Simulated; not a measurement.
All-electron atom: Pa+ in [Rn] 5f2 7s2.

Method: scalar-relativistic Kohn-Sham, LDA (Slater exchange, Perdew-Wang correlation), spin-unpolarised, spherical densities, point nucleus; computed with a radial shooting solver on a logarithmic mesh with Libxc functionals.

Energy parts (hartree):
| part | energy |
|---|---|
| total | -27192.0561 |
| kinetic | 31867.0636 |
| electron-nucleus | -68731.5408 |
| Hartree | 10121.3387 |
| exchange-correlation | -448.9177 |

Orbitals (lengths in bohr, moments of r in powers of bohr):
orbital  occ.  eigenvalue (hartree)      <r^2>
1s          2             -4151.855  0.0002697
2s          2             -773.3001   0.004037
2p          6             -644.7305   0.003593
3s          2             -194.6706    0.02587
3p          6             -158.9024    0.02765
3d         10             -127.4007    0.02300
4s          2             -49.39704     0.1199
4p          6             -37.71205     0.1398
4d         10             -25.80065     0.1528
4f         14             -13.10022     0.1539
5s          2             -11.09975     0.5190
5p          6              -7.50341     0.6619
5d         10              -3.69173     0.9348
5f          2              -0.35663      3.006
6s          2              -1.95660      2.527
6p          6              -1.09284      3.847
7s          2              -0.36614      15.52

The highest occupied level is 5f at -9.704 eV. For comparison, the ionisation energy in NIST's Atomic Spectra Database is 11.9 eV (semi-empirical). In exact Kohn-Sham theory the highest level is minus the ionisation energy, but local and semilocal functionals leave it too shallow, through self-interaction and a potential that decays too fast; potentials with the right tail come closer. The density falls to 0.001 e/bohr^3 at r = 5.01 bohr. Summed over all electrons, <r^2> = 84.78 bohr^2, which gives a Langevin (diamagnetic) susceptibility term of -67.1 x 10^-6 cm^3/mol.

Beside tabulated values, note that spin-unpolarised runs miss the spin-polarisation part of the exchange energy of open shells, and scalar-relativistic runs lack spin-orbit coupling.

Time and hardware: the run behind this needed 0.19 s (wall time) on one thread (processor not recorded).
